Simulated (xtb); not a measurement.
Species: (n-C4H9Sn)4O6 (charge 0, multiplicity 1).

Method: GFN2-xTB in xtb.

```
xtb start.xyz --ohess tight --gfn 2 --chrg 0 --uhf 0 --iterations 400

# start.xyz
62

Sn     1.520300     1.348200     1.217900
Sn     1.521500    -1.091000    -1.198800
Sn    -0.894000     1.342500    -1.221500
Sn    -0.915100    -1.070300     1.210300
O      2.461800     0.123400     0.012500
O      0.317100     2.289700    -0.004300
O      0.292500     0.152900     2.164000
O     -1.865500     0.123900    -0.017200
O      0.301900    -2.038600     0.004500
O      0.309800     0.124500    -2.162700
C      2.790100     2.585700     2.446900
C      2.085700     3.073800     3.688900
C      3.048200     3.837600     4.602400
C      3.531000     5.151700     4.000600
H      3.649300     1.963000     2.681800
H      3.098700     3.396900     1.795300
H      1.253500     3.722100     3.411700
H      1.679700     2.221700     4.235900
H      2.530200     4.046200     5.540500
H      3.906400     3.202700     4.829600
H      4.120800     5.702400     4.729400
H      4.151100     4.977700     3.125800
H      2.685000     5.768400     3.707300
C      2.783800    -2.309500    -2.463900
C      2.688100    -3.778400    -2.132100
C      3.485800    -4.622600    -3.130000
C      4.990400    -4.399800    -3.037800
H      2.454000    -2.097800    -3.477500
H      3.783500    -1.912500    -2.317500
H      3.061500    -3.955700    -1.123100
H      1.643500    -4.091200    -2.160800
H      3.270600    -5.674100    -2.930700
H      3.144600    -4.398700    -4.142300
H      5.512300    -5.098500    -3.687300
H      5.257000    -3.391700    -3.342100
H      5.335400    -4.556000    -2.018700
C     -2.131700     2.614600    -2.453000
C     -2.919000     1.833200    -3.475800
C     -3.878700     2.744000    -4.246900
C     -3.163900     3.757200    -5.132600
H     -2.778200     3.139700    -1.754800
H     -1.441200     3.319200    -2.905300
H     -2.237000     1.346000    -4.173500
H     -3.498000     1.056900    -2.973400
H     -4.514800     2.113800    -4.871400
H     -4.522300     3.268100    -3.538100
H     -3.886600     4.302700    -5.734900
H     -2.609300     4.476500    -4.536900
H     -2.470200     3.253900    -5.801500
C     -2.133500    -2.327700     2.479000
C     -3.515900    -2.548100     1.916000
C     -4.309700    -3.537900     2.773600
C     -4.630600    -3.005600     4.164900
H     -1.576900    -3.257100     2.568600
H     -2.147200    -1.819500     3.437900
H     -4.050100    -1.599100     1.863100
H     -3.437900    -2.944900     0.902700
H     -5.244400    -3.759700     2.254900
H     -3.747400    -4.469500     2.859500
H     -5.282100    -3.700300     4.689900
H     -3.727000    -2.879000     4.754300
H     -5.136600    -2.045800     4.096800
```

Output:

```
[...]
eigval :     1410.28  1410.47  1410.49  1410.69  1416.92  1417.05
eigval :     1417.31  1417.75  1464.83  1465.71  1465.92  1467.36
eigval :     1485.41  1485.52  1485.63  1485.73  1499.36  1499.38
eigval :     1499.51  1499.60  1506.57  1506.80  1507.00  1507.26
eigval :     2966.17  2966.58  2967.10  2968.54  2971.86  2972.32
eigval :     2973.33  2974.03  2980.34  2980.68  2981.60  2982.26
eigval :     2987.86  2988.26  2988.77  2989.94  2992.30  2992.56
eigval :     2993.53  2995.79  3007.37  3007.99  3008.64  3010.05
eigval :     3039.71  3039.84  3040.08  3040.23  3042.42  3042.67
eigval :     3042.78  3043.93  3051.42  3051.61  3051.97  3053.30
 reduced masses (amu)
   1: 36.22   2: 48.16   3: 64.97   4: 65.95   5: 73.60   6: 34.10   7: 15.01   8: 18.24
   9: 18.65  10: 21.01  11: 18.33  12: 16.76  13: 36.35  14: 34.08  15: 39.34  16: 35.68
  17: 29.19  18: 30.28  19: 21.12  20: 16.17  21: 13.80  22: 16.50  23: 15.53  24: 26.26
  25: 11.73  26: 20.56  27: 72.94  28: 77.58  29: 54.81  30: 62.34  31: 63.42  32: 33.63
  33: 23.42  34: 25.34  35: 28.82  36: 18.15  37: 17.39  38: 21.50  39: 19.34  40: 33.80
  41: 35.15  42: 35.92  43: 51.34  44: 26.07  45: 27.24  46: 27.82  47: 11.85  48: 11.97
  49: 12.01  50: 27.53  51: 24.95  52: 25.08  53: 26.50  54: 16.47  55: 37.53  56: 38.47
  57: 21.49  58: 22.37  59: 22.73  60: 13.31  61: 13.41  62: 13.85  63: 14.33  64: 22.11
  65: 23.31  66: 23.60  67: 16.03  68: 18.06  69: 18.01  70: 18.14  71:  3.11  72:  3.24
  73:  3.25  74:  3.38  75:  2.91  76:  2.90  77:  2.90  78:  2.93  79:  3.82  80:  3.83
  81:  3.81  82:  3.86  83:  7.08  84:  7.08  85:  7.03  86:  7.03  87:  4.51  88:  4.47
  89:  4.44  90:  4.34  91:  4.39  92:  4.38  93:  4.38  94:  4.47  95:  6.14  96:  6.29
  97:  6.34  98:  6.41  99:  7.48 100:  7.47 101:  7.44 102:  7.44 103:  5.29 104:  5.27
 105:  5.28 106:  5.22 107:  6.03 108:  6.02 109:  6.02 110:  6.01 111:  3.02 112:  3.02
 113:  3.01 114:  3.02 115:  2.30 116:  2.30 117:  2.30 118:  2.29 119:  3.94 120:  3.95
 121:  3.96 122:  3.96 123:  4.52 124:  4.52 125:  4.51 126:  4.51 127:  2.56 128:  2.59
 129:  2.61 130:  2.64 131:  2.84 132:  2.81 133:  2.81 134:  2.74 135:  1.99 136:  1.98
 137:  1.98 138:  1.98 139:  1.91 140:  1.91 141:  1.91 142:  1.92 143:  1.58 144:  1.57
 145:  1.57 146:  1.57 147:  1.55 148:  1.55 149:  1.56 150:  1.56 151:  1.92 152:  1.94
 153:  1.93 154:  1.94 155:  1.65 156:  1.71 157:  1.71 158:  1.68 159:  1.86 160:  1.82
 161:  1.81 162:  1.83 163:  1.52 164:  1.52 165:  1.53 166:  1.52 167:  1.63 168:  1.62
 169:  1.63 170:  1.69 171:  1.91 172:  1.91 173:  1.90 174:  1.83 175:  1.91 176:  1.92
 177:  1.91 178:  1.90 179:  1.74 180:  1.75 181:  1.74 182:  1.75 183:  1.49 184:  1.50
 185:  1.50 186:  1.52
 IR intensities (km·mol⁻¹)
   1:  0.01   2:  0.00   3:  0.00   4:  0.00   5:  0.00   6:  0.01   7:  0.11   8:  0.10
   9:  0.13  10:  0.17  11:  0.23  12:  0.21  13:  0.01  14:  0.07  15:  0.03  16:  0.04
  17:  0.02  18:  0.04  19:  0.22  20:  0.21  21:  0.08  22:  0.40  23:  1.25  24:  2.17
  25:  0.69  26:  2.46  27:  0.74  28:  0.63  29: 18.11  30: 21.44  31: 22.80  32:  1.37
  33:  0.64  34:  0.16  35:  0.05  36:  1.77  37:  1.17  38:  0.58  39:  0.08  40:  7.29
  41:  5.48  42:  6.13  43:  0.89  44: 34.92  45: 33.63  46: 32.86  47:  0.48  48:  1.18
  49:  0.91  50:  0.12  51:  5.03  52:  3.84  53: 10.03  54:  0.15  55:  5.68  56:  9.27
  57:  4.13  58:  1.07  59:  0.30  60:  6.27  61:  5.77  62:  5.93  63:  0.31  64:830.71
  65:941.29  66:974.90  67:  8.12  68:181.28  69:178.30  70:195.96  71: 17.37  72: 32.15
  73: 40.66  74: 39.27  75: 16.47  76:  7.36  77: 25.78  78:  1.55  79:  4.16  80:  2.89
  81:  1.45  82:  4.04  83:  4.34  84:  1.79  85:  3.59  86:  3.50  87:  1.82  88:  2.02
  89:  2.11  90:  1.37  91:  2.59  92:  3.40  93:  2.00  94:  0.24  95:  2.92  96:  6.78
  97:  5.48  98:  4.75  99:  4.81 100:  4.93 101:  5.17 102:  3.17 103: 18.02 104: 20.36
 105: 21.65 106:  6.95 107: 30.76 108: 26.31 109:  8.24 110: 12.49 111:  2.18 112:  1.77
 113:  1.18 114:  1.49 115:  7.92 116: 11.97 117: 12.23 118:  4.30 119: 18.98 120: 16.02
 121:  6.65 122:  7.58 123:  9.61 124:  9.52 125:  8.09 126:  7.06 127:  3.41 128:  0.53
 129:  4.57 130:  4.90 131:  5.61 132:  5.58 133:  6.18 134:  3.93 135:  6.14 136:  5.96
Molecule has no symmetry elements
It seems to be the C1 point group
 137:  7.31 138:  2.94 139:  0.80 140:  0.36 141:  0.72 142:  0.57 143:  3.53 144:  3.17
 145:  3.34 146:  3.54 147:  5.74 148:  5.65 149:  4.88 150:  4.94 151: 15.52 152: 19.32
 153: 22.55 154: 17.14 155: 17.29 156: 14.79 157: 11.85 158: 10.68 159: 47.21 160: 52.61
 161: 55.30 162: 52.59 163: 31.83 164: 35.93 165: 28.85 166: 44.34 167:  6.80 168: 38.50
 169: 43.28 170: 13.15 171: 12.38 172: 15.34 173: 11.65 174: 31.39 175: 73.88 176: 53.42
 177: 40.99 178: 46.33 179: 31.07 180: 36.84 181: 38.45 182: 36.39 183: 32.16 184: 27.85
 185: 31.00 186: 30.91
 Raman intensities (Ä⁴*amu⁻¹)
   1:  0.00   2:  0.00   3:  0.00   4:  0.00   5:  0.00   6:  0.00   7:  0.00   8:  0.00
   9:  0.00  10:  0.00  11:  0.00  12:  0.00  13:  0.00  14:  0.00  15:  0.00  16:  0.00
  17:  0.00  18:  0.00  19:  0.00  20:  0.00  21:  0.00  22:  0.00  23:  0.00  24:  0.00
  25:  0.00  26:  0.00  27:  0.00  28:  0.00  29:  0.00  30:  0.00  31:  0.00  32:  0.00
  33:  0.00  34:  0.00  35:  0.00  36:  0.00  37:  0.00  38:  0.00  39:  0.00  40:  0.00
  41:  0.00  42:  0.00  43:  0.00  44:  0.00  45:  0.00  46:  0.00  47:  0.00  48:  0.00
  49:  0.00  50:  0.00  51:  0.00  52:  0.00  53:  0.00  54:  0.00  55:  0.00  56:  0.00
  57:  0.00  58:  0.00  59:  0.00  60:  0.00  61:  0.00  62:  0.00  63:  0.00  64:  0.00
  65:  0.00  66:  0.00  67:  0.00  68:  0.00  69:  0.00  70:  0.00  71:  0.00  72:  0.00
  73:  0.00  74:  0.00  75:  0.00  76:  0.00  77:  0.00  78:  0.00  79:  0.00  80:  0.00
  81:  0.00  82:  0.00  83:  0.00  84:  0.00  85:  0.00  86:  0.00  87:  0.00  88:  0.00
  89:  0.00  90:  0.00  91:  0.00  92:  0.00  93:  0.00  94:  0.00  95:  0.00  96:  0.00
  97:  0.00  98:  0.00  99:  0.00 100:  0.00 101:  0.00 102:  0.00 103:  0.00 104:  0.00
 105:  0.00 106:  0.00 107:  0.00 108:  0.00 109:  0.00 110:  0.00 111:  0.00 112:  0.00
 113:  0.00 114:  0.00 115:  0.00 116:  0.00 117:  0.00 118:  0.00 119:  0.00 120:  0.00
 121:  0.00 122:  0.00 123:  0.00 124:  0.00 125:  0.00 126:  0.00 127:  0.00 128:  0.00
 129:  0.00 130:  0.00 131:  0.00 132:  0.00 133:  0.00 134:  0.00 135:  0.00 136:  0.00
 137:  0.00 138:  0.00 139:  0.00 140:  0.00 141:  0.00 142:  0.00 143:  0.00 144:  0.00
 145:  0.00 146:  0.00 147:  0.00 148:  0.00 149:  0.00 150:  0.00 151:  0.00 152:  0.00
 153:  0.00 154:  0.00 155:  0.00 156:  0.00 157:  0.00 158:  0.00 159:  0.00 160:  0.00
 161:  0.00 162:  0.00 163:  0.00 164:  0.00 165:  0.00 166:  0.00 167:  0.00 168:  0.00
 169:  0.00 170:  0.00 171:  0.00 172:  0.00 173:  0.00 174:  0.00 175:  0.00 176:  0.00
 177:  0.00 178:  0.00 179:  0.00 180:  0.00 181:  0.00 182:  0.00 183:  0.00 184:  0.00
 185:  0.00 186:  0.00
 output can be read by thermo (or use thermo option).
 writing <g98.out> molden fake output.
 recommended (thermochemical) frequency scaling factor: 1.0
           -------------------------------------------------
          |             Thermodynamic Functions             |
           -------------------------------------------------

c1  symmetry found (for desy threshold:  0.10E+00) used in thermo
 inverting freq            1   10.913129910248985

          ...................................................
          :                      SETUP                      :
          :.................................................:
          :  # frequencies                         180      :
          :  # imaginary freq.                       0      :
          :  linear?                             false      :
          :  only rotor calc.                    false      :
          :  symmetry                               c1      :
          :  rotational number                       1      :
          :  scaling factor                  1.0000000      :
          :  rotor cutoff                   50.0000000 cm⁻¹ :
          :  imag. cutoff                  -20.0000000 cm⁻¹ :
          :.................................................:

    mode    ω/cm⁻¹     T·S(HO)/kcal·mol⁻¹    T·S(FR)/kcal·mol⁻¹   T·S(vib)
   ------------------------------------------------------------------------
       1     10.91    -2.33673 (  0.23%)    -1.50738 ( 99.77%)    -1.50926
       2      5.70    -2.72138 (  0.02%)    -1.69967 ( 99.98%)    -1.69984
       3      8.45    -2.48830 (  0.08%)    -1.58316 ( 99.92%)    -1.58390
       4      9.77    -2.40235 (  0.15%)    -1.54019 ( 99.85%)    -1.54145
       5     14.08    -2.18583 (  0.62%)    -1.43192 ( 99.38%)    -1.43663
       6     15.21    -2.14002 (  0.85%)    -1.40902 ( 99.15%)    -1.41523
       7     17.27    -2.06488 (  1.40%)    -1.37143 ( 98.60%)    -1.38116
       8     18.81    -2.01428 (  1.96%)    -1.34611 ( 98.04%)    -1.35924
       9     20.51    -1.96320 (  2.75%)    -1.32056 ( 97.25%)    -1.33824
      10     23.25    -1.88898 (  4.46%)    -1.28342 ( 95.54%)    -1.31044
      11     24.27    -1.86344 (  5.26%)    -1.27064 ( 94.74%)    -1.30182
      12     24.65    -1.85430 (  5.58%)    -1.26606 ( 94.42%)    -1.29886
      13     80.76    -1.15451 ( 87.19%)    -0.91450 ( 12.81%)    -1.12377
      14     81.86    -1.14659 ( 87.78%)    -0.91048 ( 12.22%)    -1.11775
      15     83.52    -1.13484 ( 88.62%)    -0.90453 ( 11.38%)    -1.10863
      16     84.95    -1.12496 ( 89.28%)    -0.89952 ( 10.72%)    -1.10080
      17     95.42    -1.05717 ( 92.99%)    -0.86509 (  7.01%)    -1.04371
      18     96.93    -1.04802 ( 93.39%)    -0.86043 (  6.61%)    -1.03562
      19     98.39    -1.03933 ( 93.75%)    -0.85601 (  6.25%)    -1.02787
      20     98.59    -1.03813 ( 93.80%)    -0.85540 (  6.20%)    -1.02679
      21    103.77    -1.00842 ( 94.89%)    -0.84024 (  5.11%)    -0.99981
      22    104.76    -1.00289 ( 95.07%)    -0.83742 (  4.93%)    -0.99472
      23    117.59    -0.93609 ( 96.83%)    -0.80321 (  3.17%)    -0.93188
      24    121.44    -0.91749 ( 97.21%)    -0.79366 (  2.79%)    -0.91404
      25    121.52    -0.91712 ( 97.21%)    -0.79346 (  2.79%)    -0.91368
      26    137.08    -0.84801 ( 98.26%)    -0.75777 (  1.74%)    -0.84644
      27    147.84    -0.80496 ( 98.71%)    -0.73539 (  1.29%)    -0.80406
      28    149.32    -0.79929 ( 98.76%)    -0.73243 (  1.24%)    -0.79846
      29    149.84    -0.79732 ( 98.78%)    -0.73140 (  1.22%)    -0.79652
      30    172.86    -0.71680 ( 99.30%)    -0.68907 (  0.70%)    -0.71661
      31    174.40    -0.71185 ( 99.33%)    -0.68645 (  0.67%)    -0.71168
      32    176.23    -0.70602 ( 99.36%)    -0.68335 (  0.64%)    -0.70587
      33    177.08    -0.70333 ( 99.37%)    -0.68193 (  0.63%)    -0.70320
      34    207.72    -0.61527 ( 99.67%)    -0.63465 (  0.33%)    -0.61533
      35    208.99    -0.61194 ( 99.67%)    -0.63284 (  0.33%)    -0.61201
      36    209.55    -0.61050 ( 99.68%)    -0.63206 (  0.32%)    -0.61057
      37    235.32    -0.54799 ( 99.80%)    -0.59769 (  0.20%)    -0.54809
      38    255.86    -0.50383 ( 99.85%)    -0.57290 (  0.15%)    -0.50393
      39    256.10    -0.50334 ( 99.85%)    -0.57262 (  0.15%)    -0.50344
      40    258.76    -0.49794 ( 99.86%)    -0.56956 (  0.14%)    -0.49804
      41    268.82    -0.47817 ( 99.88%)    -0.55827 (  0.12%)    -0.47827
      42    269.91    -0.47608 ( 99.88%)    -0.55707 (  0.12%)    -0.47618
      43    270.27    -0.47539 ( 99.88%)    -0.55667 (  0.12%)    -0.47548
      44    275.82    -0.46495 ( 99.89%)    -0.55064 (  0.11%)    -0.46504
   ------------------------------------------------------------------------

   temp. (K)  partition function   enthalpy   heat capacity  entropy
                                   cal/mol     cal/K/mol   cal/K/mol   J/K/mol
 298.15  VIB  0.815E+25            24367.848    120.501    165.744
         ROT  0.440E+08              888.752      2.981     37.958
         INT  0.359E+33            25256.600    123.481    203.702
         TR   0.219E+29             1481.254      4.968     45.893
         TOT                       26737.8539   128.4496   249.5949  1044.3050

       T/K    H(0)-H(T)+PV         H(T)/Eh          T*S/Eh         G(T)/Eh
   ------------------------------------------------------------------------
    298.15    0.426095E-01    0.538136E+00    0.118591E+00    0.419546E+00
   ------------------------------------------------------------------------

         :::::::::::::::::::::::::::::::::::::::::::::::::::::
         ::                  THERMODYNAMIC                  ::
         :::::::::::::::::::::::::::::::::::::::::::::::::::::
         :: total free energy         -85.021224888020 Eh   ::
         ::.................................................::
         :: total energy              -85.440770744069 Eh   ::
         :: zero point energy           0.495526955786 Eh   ::
         :: G(RRHO) w/o ZPVE           -0.075981099736 Eh   ::
         :: G(RRHO) contrib.            0.419545856050 Eh   ::
         :::::::::::::::::::::::::::::::::::::::::::::::::::::
imag cut-off (cm-1) :    5.00
 found            1  significant imaginary frequency
 writing imag mode distorted coords to xtbhess.xyz
 for further optimization.

optimized geometry written to: xtbopt.xyz

           -------------------------------------------------
          | TOTAL ENERGY              -85.440770744069 Eh   |
          | TOTAL ENTHALPY            -84.902634305952 Eh   |
          | TOTAL FREE ENERGY         -85.021224888020 Eh   |
          | GRADIENT NORM               0.000518086831 Eh/α |
          | HOMO-LUMO GAP               3.460433277574 eV   |
           -------------------------------------------------

------------------------------------------------------------------------
```

Cost: about 70 core-seconds (a rough figure).
